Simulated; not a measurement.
A set of 12 reactions (group exchange), with CCSD(T)/CBS values in kJ/mol:

```json
{"reaction": "`B[SiH](C)C#C` + SiH₄ → `B[SiH](C)[SiH3]` + `C#C`", "ΔE": "32.9"}
{"reaction": "`COB(N)OC` + `CSC` → `CCSC` + `COB(N)O`", "ΔE": "-59.8"}
{"reaction": "`N=C(F)[SiH](F)[SiH3]` + `C=NC[SiH3]` → `F[SiH]([SiH3])C[SiH3]` + `C=NC(=N)F`", "ΔE": "-59.0"}
{"reaction": "`[NH2][Ga]([SH])[SH]` + CH₄ → `[CH3][Ga]([NH2])[SH]` + H₂S", "ΔE": "96.2"}
{"reaction": "`CCCCCCCCCCO` + CH₄ → `CCCCCCCCCCC` + H₂O", "ΔE": "-42.2"}
{"reaction": "`C=C[Se]CC` + GeH₄ → `C=C[Se][GeH3]` + `CC`", "ΔE": "-88.0"}
{"reaction": "`[F][In]([Cl])[SeH]` + `O[SiH3]` → `O[SiH2][SeH]` + `[F][InH][Cl]`", "ΔE": "34.6"}
{"reaction": "`[GaH2][CH2][GeH3]` + `SC1=NC1` → `[GaH2][C]1=NC1` + `S[CH2][GeH3]`", "ΔE": "17.4"}
{"reaction": "`[OH][AlH][SiH3]` + `C=CCCF` → `F[CH2][AlH][SiH3]` + `C=CCO`", "ΔE": "227.5"}
{"reaction": "`FC[SiH2][SiH3]` + `FBS` → `FB(S)[SiH2][SiH3]` + `CF`", "ΔE": "-9.1"}
{"reaction": "`F[SiH](F)S[SiH2]Cl` + `C=C` → `C=C[SiH](F)S[SiH2]Cl` + H–F", "ΔE": "131.6"}
{"reaction": "`[CH3][Al]([OH])[F]` + `CCl` → `[OH][Al]([F])[CH2]Cl` + CH₄", "ΔE": "4.2"}
```

Program: an electronic-structure code. Geometries: PBE0-D4/def2-TZVP. ΔE: electronic, gas phase. CCSD(T)/CBS is the MP2 limit (def2-TZVPP, def2-QZVPP) plus CCSD(T) − MP2 in def2-TZVPP, frozen cores. This one scheme is used for every species. DFT in def2-TZVPP. B3LYP here is the variant with VWN-RPA as its local correlation; programs differ in this. def2 core potentials past Kr. For Ga, Ge, In, Se outer-core shells are correlated without core-valence functions, which leaves a few kJ/mol of doubt a bond. Scalar relativity is left out up to krypton. Each species was taken in one conformer, which may not be the lowest. Close contacts that the SMILES don't draw, and that count in the energies: Cl···Al 2.59 Å in `[OH][Al]([F])[CH2]Cl`.

Give the mean, mean absolute and largest difference (level minus CCSD(T)/CBS, kJ/mol) for: PBE-D4, PBE0-D4, B3LYP-D4, ωB97X-V, B2PLYP, PBE0, HF/def2-TZVPP, MP2/def2-TZVPP, SCS-MP2/def2-TZVPP, CCSD/def2-TZVPP, CCSD(T)/def2-TZVPP, SCS-MP2/def2-QZVPP, HF/CBS(def2), MP2/CBS(def2). (An estimate is asked.)

Computed: 
| level | mean | mean absolute | largest |
| --- | --- | --- | --- |
| PBE-D4 | -2.6 | 7.4 | -18.3 |
| PBE0-D4 | -2.6 | 6.1 | -11.9 |
| B3LYP-D4 | 1.8 | 3.9 | 10.7 |
| ωB97X-V | 1.0 | 3.4 | 10.1 |
| B2PLYP | 3.5 | 4.4 | 12.2 |
| PBE0 | -1.5 | 5.5 | -12.4 |
| HF/def2-TZVPP | 6.6 | 11.5 | 31.4 |
| MP2/def2-TZVPP | 1.9 | 3.6 | 10.4 |
| SCS-MP2/def2-TZVPP | 3.5 | 3.5 | 12.5 |
| CCSD/def2-TZVPP | 1.4 | 1.9 | 6.3 |
| CCSD(T)/def2-TZVPP | 0.9 | 1.3 | 4.3 |
| SCS-MP2/def2-QZVPP | 3.1 | 3.2 | 11.8 |
| HF/CBS(def2) | 6.9 | 11.8 | 34.2 |
| MP2/CBS(def2) | 1.0 | 4.0 | 10.3 |

The largest T1 diagnostic in the set is 0.015, for `[F][InH][Cl]` (customary mark 0.02).

CCSD(T)/CBS is a level of theory with its own doubt, and the functionals carry their triple-zeta basis error, so these figures describe this set and don't rank the functionals.

Wall times of runs on species here (2 to 35 atoms): PBE-D4/def2-TZVPP single point (46 runs), 0.2 to 25 s each on 2 to 11 threads, plus one NVIDIA H100 GPU for 5 of the runs; B3LYP-D4/def2-TZVPP single point (46 runs), 0.25 to 27 s each on 2 to 11 threads, plus one NVIDIA H100 GPU for 5 of the runs; wB97X-V/def2-TZVPP single point (46 runs), 0.4 to 25 s each on 2 to 11 threads, plus one NVIDIA H100 GPU for 5 of the runs; MP2/def2-QZVPP single point (34 runs), 3.3 to 39 s each on 2 to 11 threads, plus one NVIDIA H100 GPU for 6 of the runs; PBE0-D4/def2-TZVP relaxation (46 runs), 0.6 s to 2.3 min each on 2 to 11 threads, plus one NVIDIA H100 GPU for 6 of the runs; PBE0-D4/def2-TZVP vibrational analysis (39 runs), 0.8 s to 3.3 min each on 2 to 8 threads, plus one NVIDIA H100 GPU for one of the runs. They ran on various AMD EPYC, Arm Neoverse and Intel Xeon processors (where recorded). Some hosts and some GPUs were shared, so the times are rough. The program was a development build.
